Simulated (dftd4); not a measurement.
F₆In₂, singlet, at a GFN2-xTB geometry (such geometries of metal compounds can be far from the true shape); D4 for tpss (dftd4 4.2.0).

Here is a job for dftd4.
```
$ dftd4 mol.xyz --func tpss --charge 0 --json dftd4.json --noedisp

# file mol.xyz
8

In     1.74099169    -0.01457952    -0.01075357
In    -1.74099169     0.01457952     0.01075357
F      0.01100929     1.31810804    -0.00467725
F      2.57153792     0.70450355     1.59715992
F      2.53945477    -0.74730434    -1.62872896
F     -0.01100929    -1.31810804     0.00467725
F     -2.55148641    -0.69320596     1.63384055
F     -2.55950628     0.73600675    -1.60227151
```

It wrote (shortened):

```
                    ____  _____ _____     ____  _  _
      -------------|  _ \|  ___|_   _|---|  _ \| || |------------
     |             | | | | |_    | | ___ | | | | || |_           |
     |             | |_| |  _|   | ||___|| |_| |__   _|          |
     |             |____/|_|     |_|     |____/   |_|            |
     |             ===================================           |
     |            E. Caldeweyher, S. Ehlert & S. Grimme          |
     |          Mulliken Center for Theoretical Chemistry        |
     |                    University of Bonn                     |
      -----------------------------------------------------------

Rational (Becke-Johnson) damping: tpss-D4-ATM
---------------------
  s6         1.0000
  s8         1.7660
  s9         1.0000
  a1         0.4282
  a2         4.5426
 alp        16.0000
--------------------

Dispersion energy:      -9.0528357092986E-03 Eh

[Info] JSON dump of results written to 'dftd4.json'
```
